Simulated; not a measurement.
One elementary step

Start structure (Si2NH8Cl, closed shell), relaxed at PBE0-D4/def2-TZVP:

```
12
angstrom
Si -1.5281 -0.6865 0.7725
N -0.2983 -1.0891 1.8745
H -2.7846 -1.3246 1.2187
H -1.6198 0.7854 0.6792
Cl -1.2251 -1.3487 -1.1709
H 1.4602 0.6804 -0.1214
Si 1.4071 1.2622 -1.4887
H -0.2015 -2.0354 2.2061
H 0.5951 -0.6257 1.8244
H 0.0640 1.8450 -1.7237
H 1.6963 0.2054 -2.4874
H 2.4346 2.3317 -1.5834
```

The step: SiNH₄Cl ([NH2][SiH2][Cl]) + SiH₄ → Si₂H₅Cl ([SiH3][SiH2][Cl]) + NH₃; bonds formed: Si1–Si7, N2–H6; bonds broken: Si1–N2, H6–Si7. Basis: def2-TZVPP and def2-QZVPP; cores frozen in the correlated methods. Extrapolation: Hartree–Fock as exp(−7.88 √X), correlation as X^−2.97. Energies below are by CCSD(T) at an estimated basis limit (MP2 extrapolated from triple and quadruple zeta, plus CCSD(T) − MP2 in triple zeta).

What are the electronic barrier and the energy of the step, from the start structure to the end structure? (To be estimated.)

The calculation gives: Barrier 59.42 kcal/mol; step energy 11.28 kcal/mol (uphill); reverse barrier, their difference, 48.14 kcal/mol. Barrier and step energy count from the start structure, the reverse barrier from the end structure.

The saddle point: One imaginary mode of 638i cm⁻¹.
```json
{"pair": "Si1–Si7", "start (Å)": "4.19", "saddle (Å)": "3.03", "end (Å)": "2.33"}
{"pair": "N2–H6", "start (Å)": "3.19", "saddle (Å)": "1.13", "end (Å)": "1.01"}
{"pair": "Si1–N2", "start (Å)": "1.70", "saddle (Å)": "1.86", "end (Å)": "2.64"}
{"pair": "H6–Si7", "start (Å)": "1.49", "saddle (Å)": "2.12", "end (Å)": "3.26"}
```

Zero-point energy (harmonic, PBE0-D4): ZPE is 48.42 kcal/mol at the start and 47.91 kcal/mol at the saddle, so the barrier goes from 59.42 to 58.91 kcal/mol.

No T1 diagnostic of these runs exceeds 0.012.

Labels in which every atom is bracketed show which atoms are joined, not bond orders.

For scale, one of the runs: CCSD(T)/def2-TZVPP, 269 basis functions, launched by `dft run in.yaml --threads 4 --pin off --events-out ev --progress --plain --max-ram 9574MiB`. Time: 2.9 min of wall clock on 4 CPU threads of an Arm Neoverse V1; the host was shared. Peak host memory: 6.3 GiB.
